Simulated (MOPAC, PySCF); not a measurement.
C20H20Ga4, neutral singlet in the gas phase. 

Z-matrix (Å, degrees):
```
Ga
C 1 2.4149
H 2 1.0895 1 119.43
C 2 1.4194 3 126.02 1 -90.11
H 4 1.0896 2 125.98 3 0.27
C 4 1.4181 5 126.02 2 179.88
H 6 1.0896 4 125.94 5 0.42
C 6 1.4173 7 126.03 4 -179.63
H 8 1.0896 6 125.99 7 0.33
C 8 1.4174 9 125.94 6 -179.18
H 10 1.0896 8 126.00 9 -0.67
Ga 1 2.8162 2 161.98 3 150.26
C 12 2.4149 1 161.97 2 41.85
H 13 1.0895 12 119.44 1 150.21
C 13 1.4194 14 126.02 12 -90.11
H 15 1.0896 13 125.98 14 0.27
C 15 1.4181 16 126.02 13 179.87
H 17 1.0896 15 125.94 16 0.42
C 17 1.4173 18 126.03 15 -179.64
H 19 1.0896 17 125.99 18 0.33
C 19 1.4174 20 125.94 17 -179.18
H 21 1.0896 19 126.00 20 -0.67
Ga 12 2.9121 13 127.98 14 34.92
C 23 2.4151 12 135.52 13 46.54
H 24 1.0895 23 119.43 12 47.26
C 24 1.4192 25 126.03 23 90.20
H 26 1.0896 24 125.99 25 -0.32
C 26 1.4180 27 126.01 24 -179.96
H 28 1.0896 26 125.93 27 -0.38
C 28 1.4172 29 126.04 26 179.65
H 30 1.0896 28 126.00 29 -0.29
C 30 1.4175 31 125.94 28 179.19
H 32 1.0896 30 126.00 31 0.69
Ga 23 2.8147 24 162.34 25 -153.13
C 34 2.4152 23 162.35 24 -34.60
H 35 1.0895 34 119.43 23 -153.11
C 35 1.4192 36 126.03 34 90.20
H 37 1.0896 35 125.99 36 -0.32
C 37 1.4180 38 126.01 35 -179.96
H 39 1.0896 37 125.93 38 -0.38
C 39 1.4172 40 126.04 37 179.64
H 41 1.0896 39 126.00 40 -0.30
C 41 1.4175 42 125.93 39 179.18
H 43 1.0896 41 126.00 42 0.69
```
Charge 0, multiplicity 1.

All levels are single points at this geometry (PBE0-D3(BJ)/def2-SVP); Pople sets use spherical d functions. Orbital energies aren't observables, and empty levels follow the basis.

PBE0-D3(BJ)/def2-SVP in PySCF gives HOMO (eV) = -5.80.

Estimate the HOMO (eV) from each of these levels: CAM-B3LYP-D3(BJ)/def2-SVP in PySCF; PBE-D3(BJ)/def2-SVP in PySCF; HF/STO-3G in PySCF; AM1 in MOPAC; PM3 in MOPAC; PM6 in MOPAC; PM7 in MOPAC.


```csv
level,HOMO (eV)
CAM-B3LYP-D3(BJ)/def2-SVP in PySCF,-6.87
PBE-D3(BJ)/def2-SVP in PySCF,-5.04
HF/STO-3G in PySCF,-3.10
AM1 in MOPAC,-7.94
PM3 in MOPAC,-9.04
PM6 in MOPAC,-9.02
PM7 in MOPAC,-8.98
```
